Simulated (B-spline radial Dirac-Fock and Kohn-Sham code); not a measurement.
# Magnetic form factor of the 5f shell of Md²⁰⁺

System: Md²⁰⁺, [Xe] 4f14 5d10 5f1 6s2.

Input of the calculation (task.json; shells as n, l, electrons):

```json
{"items": [{
  "Z": 101,
  "q": 20,
  "cfg": [[1, 0, 2], [2, 0, 2], [2, 1, 6], [3, 0, 2], [3, 1, 6], [3, 2, 10], [4, 0, 2], [4, 1, 6], [4, 2, 10], [4, 3, 14], [5, 0, 2], [5, 1, 6], [5, 2, 10], [5, 3, 1], [6, 0, 2]],
  "A": 258,
  "rrms": 5.8921,
  "do": ["scatter"],
  "s": [0.0, 0.05, 0.1, 0.15, 0.2, 0.25, 0.3, 0.35, 0.4, 0.45, 0.5, 0.6, 0.7, 0.8, 0.9, 1.0, 1.1, 1.2, 1.4, 1.6, 1.8, 2.0, 2.5, 3.0, 3.5, 4.0, 5.0, 6.0],
  "pz": [0, 0.1, 0.2, 0.3, 0.4, 0.5, 0.6, 0.8, 1.0, 1.2, 1.4, 1.6, 1.8, 2.0, 2.5, 3.0, 4.0, 5.0, 7.0, 10.0, 15.0, 20.0, 30.0, 40.0, 60.0, 100.0],
  "hv_scatter": [2000, 5000, 10000, 20000, 50000, 200000, 500000, 1000000]
}]}
```

Launch: `python xray_run.py task.json out`

Model: configuration-average Dirac-Fock orbitals. Program: a radial finite-basis atomic code. ⟨j_K⟩ is the integral of the 5f radial density with the spherical Bessel function j_K(4πsr), s = sin θ/λ.

Hund's rules give S = 1/2, L = 3, J = 5/2 for 5f1, so g = 0.857, and the dipole approximation is F = ⟨j0⟩ + C₂⟨j2⟩ with C₂ = (2 − g)/g = 1.333.

```tsv
s (Å⁻¹)	⟨j0⟩	⟨j2⟩	⟨j4⟩	⟨j6⟩	F (dipole)
0	1.0000	0.0000	0.0000	0.0000	1.0000
0.05	0.9876	0.0050	0.0000	0.0000	0.9942
0.1	0.9511	0.0194	0.0001	0.0000	0.9769
0.15	0.8929	0.0419	0.0007	0.0000	0.9488
0.2	0.8167	0.0705	0.0020	0.0000	0.9108
0.25	0.7271	0.1027	0.0046	0.0001	0.8640
0.3	0.6291	0.1357	0.0089	0.0003	0.8101
0.35	0.5279	0.1670	0.0152	0.0008	0.7506
0.4	0.4283	0.1942	0.0235	0.0016	0.6872
0.45	0.3343	0.2156	0.0337	0.0029	0.6219
0.5	0.2492	0.2301	0.0455	0.0049	0.5561
0.6	0.1133	0.2370	0.0717	0.0112	0.4293
0.7	0.0267	0.2175	0.0970	0.0210	0.3167
0.8	-0.0162	0.1801	0.1164	0.0336	0.2240
0.9	-0.0270	0.1350	0.1268	0.0475	0.1531
1	-0.0185	0.0909	0.1274	0.0608	0.1026
1.1	-0.0016	0.0534	0.1194	0.0718	0.0697
1.2	0.0164	0.0253	0.1051	0.0791	0.0502
1.4	0.0410	-0.0032	0.0688	0.0815	0.0366
1.6	0.0462	-0.0060	0.0354	0.0706	0.0382
```

Radial moments of the shell: ⟨r²⟩ = 0.6785, ⟨r⁴⟩ = 0.6789, ⟨r⁶⟩ = 0.9208 in powers of bohr.
